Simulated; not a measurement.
Question: Successive ionisation energies (eV) of one element, from differences of total energies of ions in their ground configurations, starting at charge 0: 10.485, 18.703, 27.627, 37.116, 47.080, 75.121, 87.806, 132.98, 153.02, 173.65, 194.86, 216.59, 238.84, 261.57, 284.76, 308.38, 332.43, 449.64, 477.21, 505.08, 533.23, 561.66. Method: scalar-relativistic Kohn-Sham, PBE, spin-unpolarised, spherical densities, point nucleus; computed with a radial shooting solver on a logarithmic mesh with Libxc functionals. Which element is it?

Answer: Astatine (Z = 85). The first species listed is At in [Hg] 6p5, the last At21+ in [Kr] 4d10 4f14 5s2 5p2.

Cost: 23 timed runs behind this took 0.15 to 0.21 s of wall time each (median 0.17 s), on one thread (processor not recorded).
